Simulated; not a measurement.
Results of a calculation; reference values are marked as such.
Isoelectronic series with 55 electrons, each ion in its NIST ground configuration. Level of theory: scalar-relativistic Kohn-Sham, SCAN, spin-unpolarised, spherical densities, finite nucleus; meta-GGA in the generalised Kohn-Sham scheme; Fermi nuclear charge, rms radius of each element as measured or else 0.836 A^(1/3) + 0.57 fm (a radial shooting solver on a logarithmic mesh with Libxc functionals). Total energies (hartree) and mean radii <r> (bohr):

\begin{tabular}{lrrrrr}
ion & configuration & E (hartree) & 4d & 4p & 4s \\ \hline
Cs & [Xe] 6s1 & -7788.1230 & 0.8375 & 0.7396 & 0.6951 \\
Ce3+ & [Xe] 4f1 & -8860.2948 & 0.7448 & 0.6748 & 0.6374 \\
Pm6+ & [Kr] 4d10 4f3 5s2 5p4 & -10012.9069 & 0.6785 & 0.6236 & 0.5904 \\
Gd9+ & [Kr] 4d10 4f5 5s2 5p2 & -11249.6688 & 0.6245 & 0.5802 & 0.5498 \\
Ho12+ & [Kr] 4d10 4f7 5s2 & -12573.1436 & 0.5787 & 0.5424 & 0.5143 \\
Yb15+ & [Kr] 4d10 4f9 & -13983.0643 & 0.5389 & 0.5090 & 0.4826 \\
Ta18+ & [Kr] 4d10 4f9 & -15483.5825 & 0.4988 & 0.4759 & 0.4516 \\
Os21+ & [Kr] 4d10 4f9 & -17075.2523 & 0.4641 & 0.4463 & 0.4237 \\
Au24+ & [Kr] 4d10 4f9 & -18760.7165 & 0.4339 & 0.4198 & 0.3984 \\
Pb27+ & [Kr] 4d10 4f9 & -20542.8037 & 0.4072 & 0.3961 & 0.3754 \\
At30+ & [Kr] 4d10 4f9 & -22424.8816 & 0.3837 & 0.3746 & 0.3544 \\
Ra33+ & [Kr] 4d10 4f9 & -24410.1782 & 0.3626 & 0.3552 & 0.3353 \\
\end{tabular}

Timing: 12 timed runs behind this took 0.13 to 0.3 s of wall time each (median 0.14 s), on one thread (processor not recorded).
